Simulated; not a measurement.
Consider the ligand exchange at the Sn–N bond: `[CH3][SnH]([F])[NH]C(C)(C)C` + HBr → `[CH3][SnH]([F])[Br]` + `CC(C)(C)N`.

Isolated molecules relaxed with PBE0-D4/def2-TZVP; ΔE leaves out vibrations. CCSD(T)/CBS adds triple-zeta CCSD(T) − MP2 to the extrapolated MP2 energy (def2 sets, frozen cores). Functionals use def2-TZVPP. def2 core potentials past Kr. For Br, Sn outer-core shells are correlated without core-valence functions, which leaves a few kJ/mol of doubt a bond. Scalar relativity is left out up to krypton. One conformer a species, not always the lowest.

`[CH3][SnH]([F])[NH]C(C)(C)C`:

Cartesian coordinates in Å:
```
C 1.793 -0.567 -2.765
Sn 1.317 0.881 -1.291
F 3.002 1.694 -0.802
N 0.815 0.012 0.461
C -0.572 -0.094 0.910
C -1.402 -0.646 -0.242
C -1.144 1.252 1.359
C -0.610 -1.077 2.077
H 2.467 -1.301 -2.323
H 0.883 -1.069 -3.098
H 2.276 -0.091 -3.618
H 0.318 2.175 -1.807
H 1.415 0.352 1.204
H -2.438 -0.808 0.064
H -1.430 0.055 -1.086
H -0.990 -1.596 -0.590
H -0.549 1.665 2.178
H -1.132 1.975 0.538
H -2.176 1.155 1.708
H -0.216 -2.047 1.768
H -1.629 -1.211 2.448
H 0.002 -0.711 2.906
```

HBr:

Cartesian coordinates in Å:
```
Br 0.473 0.014 -0.529
H -0.473 -0.014 0.529
```

`[CH3][SnH]([F])[Br]`:

Z-matrix (Å, degrees):
```
C
Sn 1 2.115
H 1 1.089 2 108.1
H 1 1.090 2 109.4 3 119.6
H 1 1.089 2 109.8 3 -119.6
F 2 1.920 1 105.6 3 -57.3
Br 2 2.469 1 109.6 3 55.3
H 2 1.700 1 121.8 3 -176.7
```

`CC(C)(C)N`:

```xyz
16

C    -0.111    0.939    1.179
C     0.054   -0.096    0.074
C     1.284    0.229   -0.763
C    -1.190   -0.104   -0.817
N     0.289   -1.390    0.716
H     0.773    0.954    1.819
H    -0.979    0.706    1.803
H    -0.260    1.937    0.761
H     1.428   -0.520   -1.549
H     2.177    0.238   -0.136
H     1.182    1.203   -1.246
H    -1.092   -0.852   -1.609
H    -1.355    0.867   -1.291
H    -2.082   -0.348   -0.231
H     0.396   -2.113    0.012
H    -0.514   -1.650    1.279
```

```
             level  ΔE (kJ/mol)
        r2SCAN0-D4       -119.1
             BHLYP       -129.1
SCS-MP2/def2-TZVPP       -103.9
    CCSD/CBS(def2)       -111.0
```

(1) What does CCSD(T)/CBS give? (Best estimate.)

Largest T1 diagnostic among the species: 0.012.

Results:

(1) Computed: -106.3 kJ/mol. The listed levels differ from it by -12.8, -22.8, 2.4, -4.7 kJ/mol.

The D4 term adds +13.8 kJ/mol with B3LYP and +8.3 kJ/mol with PBE0; it sums over pairs of atoms, weighted by their polarisabilities, and B3LYP, whose exchange is more repulsive, gets the larger term. In def2-TZVPP, CCSD(T) changes the Hartree–Fock value by +38.7 kJ/mol (the triples alone add +4.7 kJ/mol) and MP2 changes it by +37.9 kJ/mol.

B3LYP here is the variant with VWN-RPA as its local correlation; programs differ in this.

CCSD(T)/CBS has its own doubt, a few kJ/mol and more with outer-core shells, so smaller differences from it don't rank the levels.

Wall times of runs on species here (2 to 22 atoms): r2SCAN0-D4/def2-TZVPP single point (4 runs), 0.9 to 7.5 s each on 2 to 6 threads, plus one NVIDIA H100 GPU for one of the runs; PBE0-D4/def2-TZVPP single point (4 runs), 0.5 to 7 s each on 2 to 6 threads, plus one NVIDIA H100 GPU for one of the runs; PBE0-D4/def2-TZVP relaxation (4 runs), 2.5 to 35 s each on 2 to 6 threads, plus one NVIDIA H100 GPU for one of the runs; CCSD(T)/def2-TZVPP single point (4 runs), 0.89 s to 10 min each on 2 to 6 threads, plus one NVIDIA H100 GPU for one of the runs; PBE0-D4/def2-TZVP vibrational analysis (3 runs), 3.5 s to 5.1 min each on 2 to 4 threads. The processor was AMD EPYC 7R13 (where recorded). Some hosts and some GPUs were shared, so the times are rough. The program was a development build.
